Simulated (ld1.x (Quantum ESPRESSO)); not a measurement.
**PBE PAW dataset for hafnium (Hf), scalar-relativistic all-electron reference.**

ld1.x (Quantum ESPRESSO) 7.5 input, shortened:

```
&input
   title='Hf', zed=72., rel=1, dft='PBE', iswitch=3,
   config='[Xe] 4f13 5d3 6s2 6p0'
 /
 &inputp
   pseudotype=3, lpaw=.true., tm=.true., lloc=-1, rcloc=1.25,
   nlcc=.true., new_core_ps=.true.,
   which_augfun='PSQ', rmatch_augfun_nc=.true.
 /
8
5S  1  0   2.00   0.00  1.75  2.05  0.0
6S  2  0   2.00   0.00  1.75  2.05  0.0
5P  2  1   6.00   0.00  1.95  2.40  0.0
6P  3  1   0.00   0.00  1.95  2.40  0.0
5D  3  2   3.00   0.00  1.50  1.85  0.0
5D  3  2   0.00   2.80  1.50  1.85  0.0
4F  4  3  13.00   0.00  0.70  0.85  0.0
4F  4  3   0.00   1.65  0.70  0.85  0.0
 &test
   configts(1)='4f13 5s2 5p6 5d3 6s2 6p0'
 /
```

**Question.** What does a ghost test show?

**Answer.** Ghost state, extra bound levels that the all-electron valence spectrum of the same l lacks: s at -18.3 eV (p, d not tested). A true bound ghost makes a file unfit for plane-wave use.

**Question.** Is the overlap operator S = 1 + Σ q|β⟩⟨β| positive definite (Bessel basis up to 400 Ry)?

**Answer.** No: its lowest eigenvalue is -1.228, in the d channel, so the generalised eigenproblem breaks down once the basis is large enough.

Test run stopped at test 1 of 7 (negative rho).

Its overlap operator is not positive definite in a basis up to 400 Ry (lowest eigenvalue p -0.49, d -1.23), so the file is unfit for use: the generalised eigenproblem breaks down once the basis is large enough, and its test numbers describe a broken file.

Cost: the run behind this needed 2.4 s of wall time on one thread (processor not recorded).
